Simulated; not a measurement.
input.yaml

```yaml
crystal:
  periodic: [false, false, false]
  atoms:
    - { symbol: Al, position_ang: [-0.6621, 0.3318, 0.3537] }
    - { symbol: C, position_ang: [1.4842, -0.331, 0.7886] }
    - { symbol: C, position_ang: [-1.2135, 0.4859, -1.5268] }
    - { symbol: F, position_ang: [-1.073, 1.3075, 1.6142] }
    - { symbol: H, position_ang: [0.2625, -0.9957, 0.977] }
    - { symbol: H, position_ang: [-0.5702, -1.5141, 1.121] }
    - { symbol: H, position_ang: [1.8756, -0.4151, 1.8037] }
    - { symbol: H, position_ang: [1.8228, 0.6682, 0.4512] }
    - { symbol: H, position_ang: [2.0287, -1.0382, 0.1603] }
    - { symbol: H, position_ang: [-2.168, 1.0024, -1.6586] }
    - { symbol: H, position_ang: [-1.3142, -0.5154, -1.9504] }
    - { symbol: H, position_ang: [-0.473, 1.0136, -2.1339] }
basis:
  gaussian: { orbitals: def2-SVP }
hamiltonian:
  xc: pbe0
  dispersion: d4
relax:
  f_tol: 0.15
  max_steps: 25
  restrain:
    - { distance: [0, 5], at: 1.52, k: 30.0 }
    - { distance: [4, 1], at: 1.07, k: 30.0 }
    - { distance: [0, 1], at: 3.27, k: 30.0 }
    - { distance: [4, 5], at: 1.92, k: 30.0 }
```

Command:

```bash
$ dft run input.yaml --threads 2 --pin off --max-ram 3072MiB --backend cpu --events-out ev --progress --plain --runs-dir out
```

Hardware: 2 threads of Arm Neoverse V2 (shared host).

Roughly how long does this run take, and how much memory?

16 s, with a peak of 0.2 GiB, for 8 ionic steps.
